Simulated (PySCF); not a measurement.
**Gas-phase XPS of `C=C[P@](=O)(O)C#CC`, computed**

C5H7O2P.
Cartesian coordinates in Å at the PBE0-D3(BJ)/def2-SVP level; atoms count from 1:
```
atom  x, y, z in Å
C1    -2.4682   -1.3886    0.5577
C2    -1.7912   -0.2682    0.3008
P3    -0.4919    0.2444    1.4231
O4    -0.3419   -0.5922    2.6434
O5    -0.8589    1.8000    1.7261
C6     0.9537    0.3580    0.4238
C7     1.9678    0.3597   -0.2479
C8     3.1782    0.3618   -1.0439
H9    -2.2284   -1.9879    1.4423
H10   -3.2738   -1.7360   -0.0958
H11   -2.0019    0.3579   -0.5726
H12   -0.7417    1.9632    2.6719
H13    2.9791   -0.0130   -2.0596
H14    3.5904    1.3789   -1.1293
H15    3.9453   -0.2820   -0.5866
```

Method used: delta-SCF UKS SCAN, pcX-2 on the ionised atom, pcseg-1 elsewhere, spin-free X2C (PySCF). Each binding energy is the total energy of the core-ionised species, with the hole localised on one atom, minus that of the ground state; both are solved self-consistently, so orbital relaxation is included.

**Question.** List the computed XPS lines with their assignment.

**Answer.** 
```tsv
atom(s)	environment	level	binding energy (eV)	2p1/2 (eV)	above the level's lowest (eV)	count
C1	terminal =CH2 carbon	C 1s	290.76	–	+0.69	1
C2	alkene CH carbon	C 1s	290.68	–	+0.61	1
P3	phosphoryl phosphorus	P 2p3/2	138.75	139.64	0.00	1
P3	phosphoryl phosphorus	P 1s	2152.98	–	0.00	1
O4	phosphoryl oxygen	O 1s	536.31	–	0.00	1
O5	hydroxyl oxygen	O 1s	539.04	–	+2.73	1
C6	alkyne carbon	C 1s	290.07	–	0.00	1
C7	alkyne carbon	C 1s	290.79	–	+0.72	1
C8	propargylic carbon	C 1s	291.96	–	+1.89	1
```

The listed C 1s values span 1.89 eV, from C6 (bonded to C (triple bond) and P) to C8 (bonded to C and 3 H). The values 290.76 and 290.79 eV lie too close for their order to be trusted.

Lowest listed O 1s: O4, bonded to P (double bond). Highest, 2.73 eV above it: O5, bonded to H and P.

**Question.** Which photon wavelength matches the C 1s of C2 threshold?

**Answer.** λ = hc/E = 12398.42 eV Å / 290.68 eV = 42.653 Å.

**Question.** Which effective nuclear charge Zeff reproduces each element's mean 1s value in the hydrogen-like formula E = 13.606 eV × Zeff²?

**Answer.** C (Z = 6): mean 290.8 eV, Zeff = 4.62, Z − Zeff = 1.38; O (Z = 8): mean 537.7 eV, Zeff = 6.29, Z − Zeff = 1.71; P (Z = 15): mean 2153.0 eV, Zeff = 12.58, Z − Zeff = 2.42. Means run over the listed sites, weighted by atom count.

The unrestricted hole states depart most from a pure doublet (⟨S²⟩ = 0.75; over 0.85 named) for C 1s of C7 (0.87), which makes this value less certain. Spin–orbit and ligand-field terms were added within each 2p shell after the spin-free SCF. 2p1/2 minus 2p3/2 (ligand field included): P 0.89 eV. One conformer (not necessarily the lowest) at the PBE0-D3(BJ)/def2-SVP geometry, without solvent, vibrations or thermal averaging.

Timing: the PySCF run behind this (15 atoms in its input) took 2.7 min of wall time on one thread (processor not recorded).
